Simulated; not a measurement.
Reaction (germylene formation by 1,1-elimination): `N=[CH][GeH2][CH2]Cl` → `[GeH2]` + `N=CCCl`

Gas-phase electronic energies from the program, PBE0-D4/def2-TZVP geometries. CBS: MP2 limit from def2 TZ/QZ plus the TZ coupled-cluster correction, frozen cores. DFT in def2-TZVPP. For Ge outer-core shells are correlated without core-valence functions, which leaves a few kJ/mol of doubt a bond. Scalar relativity is left out up to krypton. Each species was taken in one conformer, which may not be the lowest.

Is it downhill or uphill in electronic energy at CCSD(T)/CBS, and by how much? (Estimate.)

The program gave: Uphill: ΔE = +1.54 eV.

What do these levels give: PBE0-D4, PBE, MP2/def2-TZVPP, SCS-MP2/def2-TZVPP, CCSD/def2-TZVPP, HF/def2-QZVPP? (Best estimate.)

The calculation gave: PBE0-D4 1.51, PBE 1.37, MP2/def2-TZVPP 1.74, SCS-MP2/def2-TZVPP 1.59, CCSD/def2-TZVPP 1.51, HF/def2-QZVPP 1.12 eV.

Largest T1 diagnostic among the species: 0.012.

The D4 term adds +0.13 eV with B3LYP and +0.07 eV with PBE0; it sums over pairs of atoms, weighted by their polarisabilities, and B3LYP, whose exchange is more repulsive, gets the larger term. From PBE to PBE0 (25 % exact exchange), in def2-TZVPP and without D4, ΔE moves by +0.07 eV. In def2-TZVPP, CCSD(T) changes the Hartree–Fock value by +0.44 eV (the triples alone add +0.06 eV) and MP2 changes it by +0.61 eV.

B3LYP here is the variant with VWN-RPA as its local correlation; programs differ in this.

Wall times of runs on species here (3 to 11 atoms): PBE0-D4/def2-TZVPP single point (3 runs), 0.55 to 3.4 s each; PBE0-D4/def2-TZVP relaxation (3 runs), 2.7 to 43 s each; MP2/def2-QZVPP single point (2 runs), 17 to 25 s each; CCSD(T)/def2-TZVPP single point (3 runs), 1.2 s to 4 min each. They ran on 2 to 4 threads of Arm Neoverse V1 or Arm Neoverse V2 (where recorded). Some hosts were shared, and the program was a development build.
